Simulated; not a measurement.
Values are calculated unless marked as measured or tabulated.
Correlation energies from several functionals, in hartree. Species: Bk36+ [Kr] 4d10 4f14 5s1; Fe24+ [He]; Ac+ [Rn] 7s2; Te+ [Kr] 4d10 5s2 5p3; Lu2+ [Xe] 4f14 6s1. Code: a radial shooting solver on a logarithmic mesh with Libxc functionals. Model: non-relativistic Kohn-Sham, PBE, spin-polarised, spherical densities, point nucleus. Every spin shell is full or empty, so the densities are truly spherical. Functionals are evaluated on that one density, not self-consistently.

functional	Bk36+	Fe24+	Ac+	Te+	Lu2+
PW92	-7.5566	-0.25784	-9.2524	-4.8962	-7.1392
PBE	-4.1503	-0.048199	-5.4632	-2.7346	-4.1400
LYP	-3.5723	-0.049933	-4.7853	-2.5816	-3.7342
AM05	-7.1429	-0.22467	-8.7299	-4.5662	-6.7100
TPSS	-4.1503	-0.049199	-5.4614	-2.7352	-4.1380
revTPSS	-4.1700	-0.051027	-5.5085	-2.7679	-4.1739
SCAN	-4.1559	-0.045284	-5.5102	-2.7306	-4.2013
B95	-5.5324	-0.093998	-6.8207	-3.3360	-5.1481
Tao-Mo	-4.0694	-0.033551	-5.3459	-2.6420	-4.0426

Timing: 5 timed runs behind this took 0.09 to 0.47 s of wall time each (median 0.32 s), on one thread (processor not recorded).
